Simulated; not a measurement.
Ar+, 17 electrons, occupied as [Ne] 3s2 3p5 (the NIST ground configuration).

All-electron calculation, non-relativistic Kohn-Sham, PBE, spin-unpolarised, spherical densities, point nucleus. Program: a radial shooting solver on a logarithmic mesh with Libxc functionals.

Energy parts (hartree):
| part | energy |
|---|---|
| total | -526.75542 |
| kinetic | 526.17036 |
| electron-nucleus | -1245.74815 |
| Hartree | 223.10100 |
| exchange-correlation | -30.27864 |

Orbitals (lengths in bohr, moments of r in powers of bohr):
| orbital | occ. | eigenvalue (hartree) | <r> |
|---|---|---|---|
| 1s | 2 | -114.6860 | 0.08620 |
| 2s | 2 | -11.34145 | 0.4162 |
| 2p | 6 | -8.95555 | 0.3772 |
| 3s | 2 | -1.33965 | 1.374 |
| 3p | 5 | -0.81332 | 1.554 |

The highest occupied level is 3p at -22.132 eV. The density falls to 0.001 e/bohr^3 at r = 3.44 bohr. The electron density at the nucleus is 3848 e/bohr^3. Virial ratio -V/T = 2.00111. For comparison, the ionisation energy in NIST's Atomic Spectra Database is 27.630 eV (measured). In exact Kohn-Sham theory the highest level is minus the ionisation energy, but local and semilocal functionals leave it too shallow, through self-interaction and a potential that decays too fast; potentials with the right tail come closer.

Beside tabulated values, note that spin-unpolarised runs miss the spin-polarisation part of the exchange energy of open shells.

Cost: the run behind this took 0.06 s of wall time on one thread (processor not recorded).
